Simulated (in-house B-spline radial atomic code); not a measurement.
The outermost shell (largest non-relativistic mean radius) with and without relativity; Dirac values are averaged over j. Computed with a radial B-spline atomic code at the basis-set limit: non-relativistic Hartree-Fock and Dirac-Hartree-Fock, averages of the configuration (point nuclei without relativity, finite nuclei with it).

| ion | configuration | outermost shell | radius non-relativistic (bohr) | radius Dirac (bohr) | radius change (%) | level non-relativistic (eV) | level Dirac (eV) | spin-orbit splitting (eV) |
| --- | --- | --- | --- | --- | --- | --- | --- | --- |
| F | [He] 2s2 2p5 | 2p | 1.0848 | 1.0847 | -0.0066891 | -19.865 | -19.852 | 0.072615 |
| Fm | [Rn] 5f12 7s2 | 7s | 4.9327 | 4.1322 | -16.228 | -4.575 | -5.5498 | - |
| Lr | [Rn] 5f14 7s2 7p1 | 7p | 5.2528 | 5.2835 | 0.58434 | -4.155 | -3.8426 | 0.96421 |
| Cn | [Rn] 5f14 6d10 7s2 | 7s | 3.6437 | 2.4988 | -31.421 | -6.481 | -12.276 | - |

Timing: 8 timed runs behind this needed 0.03 to 3.3 s of wall time each (median 0.64 s), on one thread (processor not recorded).
